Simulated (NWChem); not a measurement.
System: Al$_{2}$Cl$_{4}$F$_{2}$; SMILES of its parts [Cl][Al]([F])[Cl].[Al]([F])([Cl])[Cl]

Here is an NWChem input.

```
start job
memory heap 200 mb stack 900 mb global 1100 mb
geometry units angstroms noautoz
  Al     0.000000     1.404960     0.000000
  Al     0.000000    -1.404960     0.000000
  F      0.000000     0.000000     1.168788
  Cl     1.836705     2.372237     0.000000
  Cl    -1.836705     2.372237     0.000000
  F      0.000000     0.000000    -1.168788
  Cl     1.836705    -2.372237     0.000000
  Cl    -1.836705    -2.372237     0.000000
end
basis spherical
  * library 6-31g*
end
dft
  xc b3lyp
  iterations 150
  mulliken
end
task dft energy
```

Excerpt of the output:

```
             Northwest Computational Chemistry Package (NWChem) 7.3.0
             --------------------------------------------------------

 D2H symmetry detected

                             Geometry "geometry" -> ""
                             -------------------------

 Output coordinates in angstroms (scale by  1.889725989 to convert to a.u.)

  No.       Tag          Charge          X              Y              Z
 ---- ---------------- ---------- -------------- -------------- --------------
    1 Al                  13.0000     0.00000000     1.40496000     0.00000000
    2 Al                  13.0000     0.00000000    -1.40496000     0.00000000
    3 F                    9.0000     0.00000000     0.00000000     1.16878800
    4 Cl                  17.0000     1.83670500     2.37223700     0.00000000
    5 Cl                  17.0000    -1.83670500     2.37223700     0.00000000
    6 F                    9.0000     0.00000000     0.00000000    -1.16878800
    7 Cl                  17.0000     1.83670500    -2.37223700     0.00000000
    8 Cl                  17.0000    -1.83670500    -2.37223700     0.00000000

 Effective nuclear repulsion energy (a.u.)     922.2754712235

      Symmetry information
      --------------------

 Group name             D2h
 Group number             26
 Group order               8
 No. of unique centers     3

                                 NWChem DFT Module
                                 -----------------

 Summary of "ao basis" -> "ao basis" (spherical)
 ------------------------------------------------------------------------------
       Tag                 Description            Shells   Functions and Types
 ---------------- ------------------------------  ------  ---------------------
 Al                          6-31g*                  8       18   4s3p1d
 F                           6-31g*                  6       14   3s2p1d
 Cl                          6-31g*                  8       18   4s3p1d

      Symmetry analysis of basis
      --------------------------

        ag         29
        au          7
        b1g        18
        b1u        16
        b2g         9
        b2u        25
        b3g        12
        b3u        20

            General Information
            -------------------
          SCF calculation type: DFT
          Wavefunction type:  closed shell.
          No. of atoms     :     8
          No. of electrons :   112
           Alpha electrons :    56
            Beta electrons :    56
          Charge           :     0
          Spin multiplicity:     1
          Use of symmetry is: on ; symmetry adaption is: on
          Maximum number of iterations: 150
          AO basis - number of functions:   136
                     number of shells:    60
          Convergence on energy requested:  1.00D-06
          Convergence on density requested:  1.00D-05
          Convergence on gradient requested:  5.00D-04

              XC Information
              --------------
                         B3LYP Method XC Potential
                     Hartree-Fock (Exact) Exchange  0.200
                        Slater Exchange Functional  0.800 local
                    Becke 1988 Exchange Functional  0.720 non-local
              Lee-Yang-Parr Correlation Functional  0.810
                  VWN I RPA Correlation Functional  0.190 local

             Grid Information
             ----------------
          Grid used for XC integration:  medium
          Radial quadrature: Mura-Knowles
          Angular quadrature: Lebedev.
          Tag              B.-S. Rad. Rad. Pts. Rad. Cut. Ang. Pts.
          ---              ---------- --------- --------- ---------
          Al                  1.25       88          11.0       590
          F                   0.50       49           9.0       434
          Cl                  1.00       88          13.0       590
          Grid pruning is: on
          Number of quadrature shells:   225
          Spatial weights used:  Erf1

      Superposition of Atomic Density Guess
      -------------------------------------

 Sum of atomic energies:       -2520.26429632

      Non-variational initial energy
      ------------------------------

 Total energy =   -2521.744376
 1-e energy   =   -5332.381476
 2-e energy   =    1888.361629
 HOMO         =      -0.454206
 LUMO         =      -0.032070

      Symmetry analysis of molecular orbitals - initial
      -------------------------------------------------

  Numbering of irreducible representations:

     1 ag          2 au          3 b1g         4 b1u         5 b2g
     6 b2u         7 b3g         8 b3u

  Orbital symmetries:

     1 b1g         2 ag          3 b2u         4 b3u         5 b2u
     6 ag          7 ag          8 b1u         9 ag         10 b2u
    11 b3u        12 b1g        13 ag         14 b2u        15 b3u
    16 b1g        17 ag         18 b2u        19 b3g        20 b1u
    21 b3u        22 b1g        23 b2g        24 au         25 ag
    26 b2u        27 ag         28 b3u        29 b1g        30 b2u
    31 b1u        32 b3g        33 ag         34 b1u        35 b2u
    36 ag         37 b3u        38 b1g        39 b2u        40 ag
    41 b3g        42 b3u        43 b2g        44 b1u        45 ag
    46 b2u        47 b1g        48 b3u        49 ag         50 b1u
    51 b3g        52 b2u        53 au         54 b2g        55 b3u
    56 b1g        57 ag         58 b2u        59 b1u        60 b3g
    61 b3u        62 ag         63 b2u        64 b1g        65 ag
    66 b1u

     ---------------------------------------------
      Total Density - Mulliken Population Analysis
     ---------------------------------------------

    Atom       Charge   Shell Charges
 -----------   ------   -------------------------------------------------------
    1 Al  13    11.57   2.00  2.00  5.97  0.58  0.67  0.06  0.09  0.21
    2 Al  13    11.57   2.00  2.00  5.97  0.58  0.67  0.06  0.09  0.21
    3 F    9     9.61   2.00  0.94  3.44  1.01  2.21  0.00
    4 Cl  17    17.41   2.00  2.00  5.98  1.38  3.73  0.55  1.77  0.01
    5 Cl  17    17.41   2.00  2.00  5.98  1.38  3.73  0.55  1.77  0.01
    6 F    9     9.61   2.00  0.94  3.44  1.01  2.21  0.00
    7 Cl  17    17.41   2.00  2.00  5.98  1.38  3.73  0.55  1.77  0.01
    8 Cl  17    17.41   2.00  2.00  5.98  1.38  3.73  0.55  1.77  0.01

   convergence    iter        energy       DeltaE   RMS-Dens  Diis-err
 ---------------- ----- ----------------- --------- --------- ---------
 d= 0,ls=0.0,diis     1  -2525.7109953159 -3.45D+03  1.17D-02  9.89D-01
 d= 0,ls=0.0,diis     2  -2525.7086398918  2.36D-03  5.71D-03  1.03D+00
 d= 0,ls=0.0,diis     3  -2525.8187534064 -1.10D-01  7.12D-04  3.15D-02
 d= 0,ls=0.0,diis     4  -2525.8210307795 -2.28D-03  3.89D-04  3.82D-03
 d= 0,ls=0.0,diis     5  -2525.8214602420 -4.29D-04  7.09D-05  9.44D-05
  Resetting Diis
 d= 0,ls=0.0,diis     6  -2525.8214725380 -1.23D-05  1.23D-05  2.94D-06
 d= 0,ls=0.0,diis     7  -2525.8214729383 -4.00D-07  2.90D-06  7.19D-08

         Total DFT energy =    -2525.821472938263
      One electron energy =    -5334.533916015891
           Coulomb energy =     2058.179223344822
    Exchange-Corr. energy =     -171.742251490743
 Nuclear repulsion energy =      922.275471223548

 Numeric. integr. density =      112.000008948390

                  Occupations of the irreducible representations
                  ----------------------------------------------

                     irrep           alpha         beta
                     --------     --------     --------
                     ag               13.0         13.0
                     au                2.0          2.0
                     b1g               8.0          8.0
                     b1u               6.0          6.0
                     b2g               3.0          3.0
                     b2u              11.0         11.0
                     b3g               4.0          4.0
                     b3u               9.0          9.0

                       DFT Final Molecular Orbital Analysis
                       ------------------------------------

 Vector   54  Occ=2.000000D+00  E=-3.487406D-01  Symmetry=b2g
              MO Center=  2.1D-14,  3.3D-12, -4.0D-15, r^2= 9.9D+00
   Bfn.  Coefficient  Atom+Function         Bfn.  Coefficient  Atom+Function
  ----- ------------  ---------------      ----- ------------  ---------------
    59      0.359850  4 Cl pz                77     -0.359850  5 Cl pz
   109      0.359850  7 Cl pz               127     -0.359850  8 Cl pz
    63      0.199219  4 Cl pz                81     -0.199219  5 Cl pz
   113      0.199219  7 Cl pz               131     -0.199219  8 Cl pz
    55     -0.141119  4 Cl pz                73      0.141119  5 Cl pz

 Vector   55  Occ=2.000000D+00  E=-3.443401D-01  Symmetry=b3u
              MO Center=  8.5D-14, -3.3D-16,  2.2D-15, r^2= 9.8D+00
   Bfn.  Coefficient  Atom+Function         Bfn.  Coefficient  Atom+Function
  ----- ------------  ---------------      ----- ------------  ---------------
    58      0.298455  4 Cl py                76     -0.298455  5 Cl py
   108     -0.298455  7 Cl py               126      0.298455  8 Cl py
    57     -0.206304  4 Cl px                75     -0.206304  5 Cl px
   107     -0.206304  7 Cl px               125     -0.206304  8 Cl px
    62      0.162338  4 Cl py                80     -0.162338  5 Cl py

[...]
```

Level: B3LYP/6-31G* (spherical d). The geometry was optimised at PBE0/def2-SVP.
